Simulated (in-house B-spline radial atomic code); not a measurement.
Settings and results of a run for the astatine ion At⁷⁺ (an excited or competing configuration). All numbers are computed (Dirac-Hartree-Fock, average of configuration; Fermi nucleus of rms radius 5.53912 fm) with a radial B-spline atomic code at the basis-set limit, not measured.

Command:
```bash
python run_scf.py task.json out
```
Settings (nuclear radius in fm, mass in u):
```
Z                85
configuration    [Kr] 4d9 4f14 5s2 5p6 5d10 5g1
hamiltonian      dirac
method           hf
spin_polarised   False
nucleus          fermi
rms_radius       5.53912
atomic_mass      209.98715
speed_of_light   137.035999084
```

Output (hartree, bohr):
```
 radial grid: 66 intervals, B-splines of order 8, outer radius 18.8312 bohr

 iter        energy (Eh)    residual
    1      -22864.766740    1.21e+00
    2      -22875.573951    3.65e-01
    3      -22877.533483    1.00e-01
    4      -22877.640149    3.78e-02
    5      -22877.652865    7.68e-03
    6      -22877.653699    3.66e-03
    7      -22877.653820    1.43e-04
    8      -22877.653821    2.27e-05
    9      -22877.653821    1.20e-06
   10      -22877.653821    6.29e-08

 total energy                    -22877.65382
 kinetic                           26964.4976
 electron-nucleus                 -57859.3965
 electron-electron                  8017.2451

 first-order corrections (not in the total)
   Gaunt                            31.4806
   retardation                      -3.3340
   frequency dependence             -0.6759
   self-energy                      24.2731
   Uehling                          -5.4029
   Wichmann-Kroll                    0.2609
   recoil                            0.0353

 orbital      occ     eigenvalue          <r>       <r^2>       <1/r>       <r^4>     <1/r^2>       r_max    small
 1s1/2      2.000     -3546.7572    0.0152882 0.000325271     107.136  2.9576e-07     29670.8    0.009303  1.06e-01
 2s1/2      2.000      -652.4970    0.0635559  0.00485087     26.6772 4.16693e-05     4417.86     0.05452  2.47e-02
 2p1/2      2.000      -626.5567    0.0520275   0.0034036     26.5845 2.44907e-05     1392.91      0.0397  2.47e-02
 2p3/2      4.000      -530.8620    0.0612833  0.00457576     20.7929 4.11717e-05     592.298     0.04773  2.15e-02
 3s1/2      2.000      -165.3314     0.165016   0.0313099     9.78254  0.00148795     1026.95      0.1533  8.37e-03
 3p1/2      2.000      -153.6556     0.155886   0.0284219     9.67892    0.001287     332.786      0.1428  8.31e-03
 3p3/2      4.000      -131.8117     0.172593   0.0346271     8.16544  0.00188347     144.091      0.1588  7.39e-03
 3d3/2      4.000      -113.0168      0.14998   0.0264195     8.04118  0.00123802     81.2714      0.1232  7.23e-03
 3d5/2      6.000      -108.4618     0.155033   0.0281023     7.71228  0.00138503     73.3398      0.1275  6.99e-03
 4s1/2      2.000       -43.6488     0.361952    0.147891     4.16366   0.0313847     269.119      0.3434  2.92e-03
 4p1/2      2.000       -38.4635     0.362257    0.149308     4.05393   0.0327558     86.2452      0.3407  2.83e-03
 4p3/2      4.000       -32.9005     0.395261    0.177465     3.55303   0.0461612      38.147      0.3718  2.50e-03
 4d3/2      3.600       -24.6024     0.398835    0.183981     3.35058   0.0537961     20.4052      0.3625  2.28e-03
 4d5/2      5.400       -23.5524     0.409509    0.193755     3.23684   0.0596116     18.4295      0.3721  2.19e-03
 4f5/2      6.000       -12.5545     0.407904    0.196391     2.93876   0.0711606     10.5532      0.3242  1.85e-03
 4f7/2      8.000       -12.3046     0.413321    0.201497     2.89628   0.0747889     10.2218      0.3285  1.81e-03
 5s1/2      2.000       -11.6224     0.785526    0.689125     1.76471    0.670458     60.5078      0.7344  8.23e-04
 5p1/2      2.000        -9.6726     0.825103    0.763478     1.65973    0.837313     18.4473      0.7625  7.49e-04
 5p3/2      4.000        -8.4850     0.897631    0.902484     1.48679     1.16576     8.33346      0.8296  6.51e-04
 5d3/2      4.000        -5.5145      1.02434     1.19027     1.29104     2.13009     4.01953      0.9199  5.20e-04
 5d5/2      6.000        -5.3419      1.05276     1.25643     1.24963      2.3692     3.62431      0.9454  4.95e-04
 5g7/2      0.444        -1.2981      3.31288     12.0672    0.336548     205.011    0.129054       3.022  3.79e-05
 5g9/2      0.556        -1.2986       3.3097      12.046    0.336947      204.39    0.129398       3.019  3.80e-05
```

Time taken, with all properties: 1.2 s on 1 thread of Intel(R) Xeon(R) 6975P-C (shared host).

For the Dirac Hamiltonian the kinetic term is c α·p + (β - 1)c².
